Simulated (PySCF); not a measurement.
C4H8BN, SMILES CB(N)CC#C. Atoms are numbered in the order given.

```xyz
14

C      2.3332    -0.2326     1.2614
C      1.5988    -0.2075     0.2819
C      0.6798    -0.1576    -0.8477
B     -0.8292     0.1292    -0.3609
C     -1.5565    -0.8832     0.6110
N     -1.4706     1.2877    -0.8251
H      2.9924    -0.2592     2.1166
H      1.0249     0.6017    -1.5845
H      0.6959    -1.1370    -1.3793
H     -2.5740    -0.5707     0.9220
H     -1.6383    -1.8859     0.1377
H     -0.9434    -1.0333     1.5250
H     -1.0269     1.9709    -1.4401
H     -2.4227     1.5395    -0.5568
```
Charge 0, spin multiplicity 1.

Geometry: PBE-D3(BJ)/def2-SVP. The structure was generated by enumeration, and PubChem lists no compound with its InChIKey, so it may never have been made. Other conformers were not sampled.

Level of theory: PBE/def2-TZVP (PySCF).

Atomic charges (e):

| atom | meta-Löwdin | Löwdin | Mulliken | IAO |
|---|---|---|---|---|
| C1 | -0.26 | -0.13 | -0.23 | -0.29 |
| C2 | -0.02 | -0.10 | 0.03 | -0.01 |
| C3 | -0.32 | -0.19 | -0.34 | -0.41 |
| B4 | 0.19 | -0.68 | 0.19 | 0.28 |
| C5 | -0.46 | -0.26 | -0.44 | -0.58 |
| N6 | -0.41 | 0.08 | -0.43 | -0.52 |
| H7 | 0.17 | 0.13 | 0.15 | 0.20 |
| H8 | 0.13 | 0.17 | 0.11 | 0.16 |
| H9 | 0.14 | 0.18 | 0.13 | 0.17 |
| H10 | 0.11 | 0.14 | 0.10 | 0.14 |
| H11 | 0.13 | 0.15 | 0.13 | 0.16 |
| H12 | 0.14 | 0.16 | 0.15 | 0.17 |
| H13 | 0.23 | 0.18 | 0.22 | 0.27 |
| H14 | 0.24 | 0.18 | 0.23 | 0.27 |

Task: Give the Mayer and Wiberg (Löwdin basis) orders of the bonds. (The exact figures need the calculation; the answer reports its results.)

Result: 
| bond | Mayer | Wiberg |
|---|---|---|
| C1–C2 | 2.73 | 2.93 |
| C2–C3 | 1.10 | 1.31 |
| C3–B4 | 0.95 | 1.11 |
| B4–C5 | 1.05 | 1.30 |
| B4–N6 | 1.44 | 1.85 |
| C1–H7 | 1.02 | 0.92 |
| C3–H8 | 0.93 | 0.79 |
| C3–H9 | 0.92 | 0.77 |
| C5–H10 | 0.95 | 0.87 |
| C5–H11 | 0.94 | 0.85 |
| C5–H12 | 0.94 | 0.85 |
| N6–H13 | 0.91 | 0.89 |
| N6–H14 | 0.91 | 0.89 |
